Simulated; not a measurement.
## Match the barriers

Saddle point of C3H16BNSi2, closed shell (C₃H₉B ([CH3][B]([CH3])[CH3]) + Si₂NH₇ ([SiH3][NH][SiH3]) → C₂H₁₂BNSi₂ ([CH3][B]([CH3])[N]([SiH3])[SiH3]) + CH₄; bonds formed: C2–H5; dative contacts that become bonds: B1–N6; bonds broken: B1–C2, H5–N6), PBE0-D4/def2-TZVP structure:

B1  (-0.393, -0.608, -0.028)
C2  (0.998, -1.635, 0.518)
C3  (-0.785, -1.073, -1.500)
C4  (-1.530, -0.708, 1.083)
H5  (0.937, -0.265, 0.307)
N6  (0.383, 0.873, -0.013)
Si7  (0.989, 1.500, -1.524)
Si8  (0.157, 1.907, 1.375)
H9  (1.353, -1.545, 1.549)
H10  (0.386, -2.534, 0.467)
H11  (1.846, -1.785, -0.157)
H12  (0.038, -1.076, -2.222)
H13  (-1.574, -0.432, -1.907)
H14  (-1.187, -2.091, -1.479)
H15  (-2.365, -0.044, 0.839)
H16  (-1.936, -1.724, 1.117)
H17  (-1.208, -0.467, 2.102)
H18  (1.946, 0.530, -2.120)
H19  (-0.096, 1.766, -2.501)
H20  (1.706, 2.771, -1.250)
H21  (1.004, 3.114, 1.202)
H22  (-1.255, 2.334, 1.537)
H23  (0.588, 1.192, 2.605)
(Å)

Program: an electronic-structure code. Basis: def2-TZVPP, with def2-QZVPP for the basis limit. Cores are frozen in the correlated methods. B3LYP uses VWN-RPA correlation. Extrapolation: Hartree–Fock as exp(−7.88 √X), correlation as X^−2.97. Four methods, as single points on the PBE0-D4 structures, gave these electronic barriers from the start structure: 90.3, 123.8, 138.4, 163.6 kJ/mol.

(1) The methods were, in alphabetical order, B3LYP-D4, BHLYP-D4, HF, SPW92. Which gave which? (Judge from chemistry; the calculation decides.)

T1 diagnostic: at most 0.011.

Answers

(1) The calculation gives: SPW92 90.3; B3LYP-D4 123.8; BHLYP-D4 138.4; HF 163.6 kJ/mol. For comparison, CCSD(T) at an estimated basis limit (MP2 extrapolated from triple and quadruple zeta, plus CCSD(T) − MP2 in triple zeta) gives 126.7 kJ/mol.

The step is the kind of exchange with an N–H group that builds nitride films in atomic layer and chemical vapour deposition. Here a small cluster stands in for the surface site.

Labels in which every atom is bracketed show which atoms are joined, not bond orders.

For scale, one of the runs: CCSD(T)/def2-TZVPP, 463 basis functions, launched by `dft run in.yaml --threads 4 --pin off --events-out ev --progress --plain --max-ram 66560MiB --backend cuda --devices 0, --max-vram 37GiB`. Hardware: 4 CPU threads of an AMD EPYC 7R13 and a share of one NVIDIA H100, shared host. Wall time 29 s; peak host memory 1.2 GiB.
